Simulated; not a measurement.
Reactions of `O[SiH](Cl)N[SiH](O)Cl`.

Isolated molecules relaxed with PBE0-D4/def2-TZVP; ΔE leaves out vibrations. CCSD(T)/CBS is the MP2 limit (def2-TZVPP, def2-QZVPP) plus CCSD(T) − MP2 in def2-TZVPP, frozen cores. This one scheme is used for every species, atoms too. Functionals use def2-TZVPP. Open shells (•) are unrestricted, without spin–orbit coupling. Spin–orbit coupling would lower the free atoms: a little for Cl, O, Si. Bonds to Br, Ge are less sure, by a few kJ/mol each and by 10 to 20 or more in all where they break to atoms, as the def2 sets lack core-valence functions. Scalar relativity is left out up to krypton. Each species was taken in one conformer, which may not be the lowest.

| reaction | CCSD(T)/CBS(def2) (eV) |
| --- | --- |
| `O[Si@@H](Cl)N[Si@@H](O)Cl` → `[NH][SiH](O)Cl`• + `O[SiH]Cl`• | 5.43 |
| `O[Si@@H](Cl)N[Si@@H](O)Cl` → 2 Cl• + 5 H• + N• + 2 O• + 2 Si• | 46.59 |
| `O[Si@@H](Cl)N[Si@@H](O)Cl` + `C=O` → `O=C[SiH](O)Cl` + `N[SiH](O)Cl` | 0.97 |
| `O[Si@@H](Cl)N[Si@@H](O)Cl` + `O[Si](O)(F)F` → `O[SiH](Cl)O[Si](O)(F)F` + `N[SiH](O)Cl` | ? |
| `O[Si@@H](Cl)N[Si@@H](O)Cl` + `N[SiH](O)F` → `O[Si@H](F)N[Si@H](O)Cl` + `N[SiH](O)Cl` | -0.04 |
| `O[Si@@H](Cl)N[Si@@H](O)Cl` + HBr → `O[SiH](Cl)Br` + `N[SiH](O)Cl` | -0.20 |
| `O[Si@@H](Cl)N[Si@@H](O)Cl` + `[SH][GeH2][Cl]` → `O[SiH](Cl)[S][GeH2][Cl]` + `N[SiH](O)Cl` | 0.07 |
| `O[Si@@H](Cl)N[Si@@H](O)Cl` + H–F → `O[Si@H](F)N[Si@H](O)Cl` + HCl | -0.54 |
| `O[Si@@H](Cl)N[Si@@H](O)Cl` → `N[SiH](O)Cl` + `O[Si]Cl` | ? |
| `O[Si@@H](Cl)N[Si@@H](O)Cl` + NH₃ → `N[SiH](O)Cl` + `N[SiH](O)Cl` | ? |

(1) Fill in the missing values. (An estimate is asked.)

Largest T1 diagnostic: 0.015, for `C=O`.

## Answers

(1) The calculation gave: `O[Si@@H](Cl)N[Si@@H](O)Cl` + `O[Si](O)(F)F` → `O[SiH](Cl)O[Si](O)(F)F` + `N[SiH](O)Cl`: -0.58 eV; `O[Si@@H](Cl)N[Si@@H](O)Cl` → `N[SiH](O)Cl` + `O[Si]Cl`: +2.23 eV; `O[Si@@H](Cl)N[Si@@H](O)Cl` + NH₃ → `N[SiH](O)Cl` + `N[SiH](O)Cl`: +0.11 eV.

Wall-clock times of runs on species here (2 to 12 atoms): PBE0-D4/def2-TZVPP single point (18 runs), 0.15 to 11 s each on 2 to 4 threads, plus one NVIDIA H100 GPU for 3 of the runs; PBE0-D4/def2-TZVP vibrational analysis (15 runs), 1.2 s to 2.2 min each on 2 to 4 threads, plus one NVIDIA H100 GPU for one of the runs. They ran on AMD EPYC 7R13 or Intel Xeon Platinum 8581C (where recorded). Some hosts and some GPUs were shared, so the times are rough. The program was a development build.
